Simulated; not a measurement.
All-electron atom: Bh I in [Rn] 5f14 6d5 7s2.

Calculated with a radial shooting solver on a logarithmic mesh with Libxc functionals: non-relativistic Kohn-Sham, r2SCAN, spin-polarised, spherical densities, point nucleus; open shells are filled with parallel spins first (spin-orbit coupling, left out, can overturn this in heavy ions); meta-GGA in the generalised Kohn-Sham scheme; relativity is left out, which matters for an element this heavy.

Energy parts (hartree):
total: -36739.9648
kinetic: 36733.6650
electron-nucleus: -87144.6173
Hartree: 14229.8025
exchange-correlation: -558.8150

Orbitals (lengths in bohr, moments of r in powers of bohr; <r^-3> diverges for s and p1/2):
| orbital | occ. | eigenvalue (hartree) | <1/r> | <r^-3> |
|---|---|---|---|---|
| 1s down | 1 | -5056.238 | 106.4 | - |
| 1s up | 1 | -5056.237 | 106.4 | - |
| 2s up | 1 | -905.6860 | 25.41 | - |
| 2s down | 1 | -905.6767 | 25.41 | - |
| 2p up | 3 | -880.3920 | 25.45 | 45080 |
| 2p down | 3 | -880.3854 | 25.45 | 45080 |
| 3s up | 1 | -240.4440 | 10.15 | - |
| 3s down | 1 | -240.4424 | 10.15 | - |
| 3p up | 3 | -227.6808 | 10.12 | 10550 |
| 3p down | 3 | -227.6793 | 10.12 | 10550 |
| 3d up | 5 | -203.8494 | 10.08 | 1949 |
| 3d down | 5 | -203.8449 | 10.08 | 1949 |
| 4s up | 1 | -66.03555 | 4.748 | - |
| 4s down | 1 | -66.03350 | 4.748 | - |
| 4p up | 3 | -59.80529 | 4.675 | 2944 |
| 4p down | 3 | -59.80230 | 4.675 | 2944 |
| 4d up | 5 | -48.12520 | 4.541 | 509.0 |
| 4d down | 5 | -48.12008 | 4.540 | 509.0 |
| 4f up | 7 | -31.75525 | 4.349 | 141.6 |
| 4f down | 7 | -31.74999 | 4.349 | 141.6 |
| 5s up | 1 | -15.39376 | 2.297 | - |
| 5s down | 1 | -15.38367 | 2.296 | - |
| 5p up | 3 | -12.72680 | 2.212 | 785.1 |
| 5p down | 3 | -12.71722 | 2.210 | 784.0 |
| 5d up | 5 | -7.92306 | 2.027 | 119.7 |
| 5d down | 5 | -7.91320 | 2.027 | 119.6 |
| 6s up | 1 | -2.30870 | 0.9845 | - |
| 6s down | 1 | -2.21174 | 1.001 | - |
| 5f up | 7 | -1.95880 | 1.644 | 23.08 |
| 5f down | 7 | -1.93903 | 1.651 | 23.26 |
| 6p up | 3 | -1.50883 | 0.8861 | 127.1 |
| 6p down | 3 | -1.39170 | 0.9046 | 134.4 |
| 6d up | 5 | -0.32955 | 0.6377 | 10.72 |
| 6d down | 0 | -0.18854 | 0.6213 | 10.53 |
| 7s up | 1 | -0.18758 | 0.3526 | - |
| 7s down | 1 | -0.14424 | 0.2976 | - |

The highest occupied level is 7s down at -3.925 eV. The configuration is held as typed, so some empty levels lie below it. The spin density at the nucleus is 1.719 e/bohr^3 (1s 0.041, 2s -0.291, 3s -0.350, 4s 0.242, 5s 1.198, 6s -7.180, 7s 8.059). Virial ratio -V/T = 2.00017. Summed over all electrons, <r^2> = 96.02 bohr^2, which gives a Langevin (diamagnetic) susceptibility term of -76 x 10^-6 cm^3/mol.

Run time: the calculation behind this took 0.51 s of wall time on one thread (processor not recorded).
